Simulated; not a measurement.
Values are calculated unless marked as measured or tabulated.
Co20+, 7 electrons, occupied as [He] 2s2 2p3.

Level of theory: scalar-relativistic Kohn-Sham, PBE, spin-polarised, spherical densities, finite nucleus; open shells are filled with parallel spins first; Fermi nuclear charge, rms radius 3.7875 fm (a radial shooting solver on a logarithmic mesh with Libxc functionals).

Energy parts (hartree):
| part | energy |
|---|---|
| total | -1081.68946 |
| kinetic | 1099.09974 |
| electron-nucleus | -2289.40557 |
| Hartree | 141.26308 |
| exchange-correlation | -32.64670 |

Orbitals (lengths in bohr, moments of r in powers of bohr):
[
 {"orbital": "1s up", "occ.": "1", "eigenvalue (hartree)": "-317.4921", "<r^2>": "0.004222", "<r^4>": "0.00004565"},
 {"orbital": "1s down", "occ.": "1", "eigenvalue (hartree)": "-316.8974", "<r^2>": "0.004206", "<r^4>": "0.00004528"},
 {"orbital": "2s up", "occ.": "1", "eigenvalue (hartree)": "-65.45194", "<r^2>": "0.06784", "<r^4>": "0.007722"},
 {"orbital": "2s down", "occ.": "1", "eigenvalue (hartree)": "-64.38390", "<r^2>": "0.06883", "<r^4>": "0.007968"},
 {"orbital": "2p up", "occ.": "3", "eigenvalue (hartree)": "-61.86533", "<r^2>": "0.05241", "<r^4>": "0.005294"},
 {"orbital": "2p down", "occ.": "0", "eigenvalue (hartree)": "-60.59839", "<r^2>": "0.05343", "<r^4>": "0.005524"},
 {"orbital": "3s up", "occ.": "0", "eigenvalue (hartree)": "-26.41045", "<r^2>": "0.3772", "<r^4>": "0.2060"},
 {"orbital": "3s down", "occ.": "0", "eigenvalue (hartree)": "-26.13005", "<r^2>": "0.3829", "<r^4>": "0.2125"},
 {"orbital": "3p up", "occ.": "0", "eigenvalue (hartree)": "-25.27522", "<r^2>": "0.3532", "<r^4>": "0.1873"},
 {"orbital": "3p down", "occ.": "0", "eigenvalue (hartree)": "-24.96759", "<r^2>": "0.3599", "<r^4>": "0.1944"}
]

The highest occupied level is 2p up at -1683.4 eV. The spin density at the nucleus is -4.45 e/bohr^3 (1s -21.98, 2s 17.53). For comparison, the ionisation energy in NIST's Atomic Spectra Database is 1724 eV (semi-empirical). In exact Kohn-Sham theory the highest level is minus the ionisation energy, but local and semilocal functionals leave it too shallow, through self-interaction and a potential that decays too fast; potentials with the right tail come closer. The density falls to 0.001 e/bohr^3 at r = 0.78 bohr. The electron density at the nucleus is 1.741e+04 e/bohr^3 (large components only).

Timing: the run behind this took 0.09 s of wall time on one thread (processor not recorded).
